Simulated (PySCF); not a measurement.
C2H9AlO2, neutral, multiplicity 1.

```xyz
14

Al     0.1983    -0.0969    -0.1350
C      1.2253     1.5469    -0.4709
H      1.9560     1.3970    -1.2860
H      1.8091     1.8738     0.4086
H      0.5847     2.3923    -0.7800
C      1.0371    -1.7200     0.5840
H      1.7036    -1.4932     1.4348
H      1.6602    -2.2278    -0.1744
H      0.2941    -2.4567     0.9358
O     -1.2537    -0.3032    -1.1369
H     -1.4556    -1.0627    -1.6895
O     -1.1999     0.5542     1.1891
H     -1.8678     0.3542     0.4843
H     -1.2077     1.5137     1.3246
```

The structure is a stationary point at B3LYP-D3(BJ)/def2-SVP. The structure was generated by enumeration; whether it is a known compound was not checked. The values are those of a single conformer.

All values below come from PBE/pcSseg-1 in PySCF. Non-relativistic, no solvent.

Computed absolute GIAO shielding of each atom: isotropic value and principal components (ppm):
```
atom  σ(iso)    σ11    σ22    σ33   span
----  ------  -----  -----  -----  -----
Al1    387.2  328.7  348.3  484.6  155.8
C2     192.9  189.3  191.2  198.2    9.0
H3      31.8   27.8   28.9   38.8   10.9
H4      32.0   28.2   29.3   38.6   10.3
H5      32.2   27.9   29.7   39.0   11.1
C6     193.2  188.5  193.2  197.9    9.5
H7      31.9   27.8   29.3   38.6   10.8
H8      31.9   28.0   29.1   38.7   10.7
H9      32.0   27.6   29.4   39.0   11.5
O10    283.7  234.2  296.4  320.5   86.3
H11     30.0   22.5   24.0   43.4   21.0
O12    264.9  204.7  277.1  312.8  108.2
H13     25.6   15.4   23.1   38.2   22.7
H14     28.7   21.9   24.3   40.0   18.1
```
